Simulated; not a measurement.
C$_{3}$H$_{3}$F$_{5}$ (`FC(F)CC(F)(F)F`). Charge 0, multiplicity 1.

Cartesian coordinates in Å:
```
F -1.372 1.317 1.476
C -1.104 0.502 0.426
F -1.568 1.110 -0.689
C 0.391 0.304 0.343
C 0.815 -0.751 -0.647
F 0.230 -1.930 -0.383
F 2.138 -0.941 -0.587
F 0.512 -0.429 -1.905
H -1.662 -0.429 0.564
H 0.864 1.250 0.076
H 0.754 -0.004 1.325
```

Problem. List the harmonic frequencies (cm⁻¹, unscaled) at PBE0-D4/def2-TZVP. (Best estimate.)

Solution. The calculation gave: 42, 103, 157, 306, 340, 371, 484, 539, 564, 577, 684, 873, 898, 1030, 1101, 1145, 1197, 1204, 1274, 1312, 1363, 1405, 1444, 1453, 3094, 3103, 3162.

Problem. Is this a minimum?

Solution. Yes, all 27 modes are real.

Problem. Give the ideal-gas thermochemistry at 298.15 K and 1 bar (rigid rotor, harmonic oscillator; point group C1, symmetry number 1).

Solution. Zero-point energy 174.8 kJ/mol; H(298) − E = 196.6 kJ/mol; entropy 364.9 J/(mol·K), of which translation 169.9, rotation 119.2, vibration 75.8; G(298) − E = 87.8 kJ/mol. Modes under 100 cm⁻¹ are hindered rotations or soft bends, so the harmonic entropy is rough.

Wall-clock times of runs on this molecule (11 atoms): PBE0-D4/def2-TZVP relaxation, 48 s; PBE0-D4/def2-TZVP vibrational analysis, 4.5 min. They ran on 4 threads of Intel Xeon Platinum 8375C. The hosts were shared, so the times are rough. The program was a development build.
